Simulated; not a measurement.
Results of a calculation; reference values are marked as such.
Rf+, configuration [Rn] 5f14 6d1 7s2. Level of theory: Dirac Kohn-Sham, PBE, spin-unpolarised, spherical densities, point nucleus; open shells are shared between the two j in proportion to 2j + 1 (a radial shooting solver on a logarithmic mesh with Libxc functionals).

Radial electron density D(r) = 4 pi r^2 rho(r):

| r (bohr) | D(r) (e/bohr) |
|---|---|
| 0.0009116 | 43.27 |
| 0.001245 | 60.49 |
| 0.001701 | 82.42 |
| 0.002343 | 109.1 |
| 0.003201 | 136.8 |
| 0.004373 | 161.0 |
| 0.005974 | 174.7 |
| 0.008228 | 172.7 |
| 0.01124 | 158.7 |
| 0.01536 | 150.1 |
| 0.02115 | 167.0 |
| 0.02889 | 199.1 |
| 0.03947 | 203.4 |
| 0.05435 | 174.2 |
| 0.07425 | 181.5 |
| 0.1014 | 207.2 |
| 0.1386 | 161.8 |
| 0.1908 | 142.3 |
| 0.2607 | 153.2 |
| 0.3562 | 87.68 |
| 0.4905 | 58.72 |
| 0.6701 | 53.32 |
| 0.9155 | 32.40 |
| 1.261 | 16.55 |
| 1.722 | 6.730 |
| 2.353 | 2.483 |
| 3.215 | 1.084 |
| 4.427 | 0.3071 |
| 6.048 | 0.03721 |
| 8.262 | 0.001344 |

D(r) has 5 maxima, at r = 0.00674, 0.0347, 0.0990, 0.239, 0.540 bohr, and minima at 0.0150, 0.0613, 0.173, 0.491 bohr, inside which lie 2.15, 10.70, 30.41, 64.08 electrons.

The calculation behind this needed 0.26 s (wall time) on one thread (processor not recorded).
